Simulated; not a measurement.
Polarisability of neutral bohrium, [Rn] 5f14 6d5 7s2, at imaginary frequency. Calculated with a radial shooting solver on a logarithmic mesh with Libxc functionals: scalar-relativistic Kohn-Sham, LDA (Slater exchange, VWN5 correlation), spin-polarised, spherical densities, finite nucleus; open shells are filled with parallel spins first (spin-orbit coupling, left out, can overturn this in heavy ions); Fermi nuclear charge, rms radius 5.97 fm (estimated from 0.836 A^(1/3) + 0.57 fm). Response by self-consistent Sternheimer equations with the Hartree and adiabatic LDA kernel, the relativistic mass of each level held fixed and spin-orbit coupling left out.

w (hartree)  alpha1(iw) (bohr^3)
0.00266                    51.90
0.0143                     51.75
0.0360                     50.90
0.0697                     48.42
0.118                      43.48
0.186                      36.21
0.280                      27.93
0.413                      20.13
0.605                      13.70
0.892                      8.826
1.35                       5.361
2.12                       3.010
3.59                       1.493
6.94                      0.5827
17.5                      0.1319

Static values: alpha1 = 51.91 bohr^3 (7.692 angstrom^3; uncoupled 108.3). C6 = 663.6, triple-dipole C9 = 23480 atomic units. One-pole (London) frequency 4 C6 / (3 alpha1^2) = 0.328 hartree, against 0.199 for minus the highest occupied eigenvalue. Recommended static value: 38 bohr^3 (Schwerdtfeger and Nagle, 2023 table).

Cost: the run behind this took 4.5 s on one thread (processor not recorded).
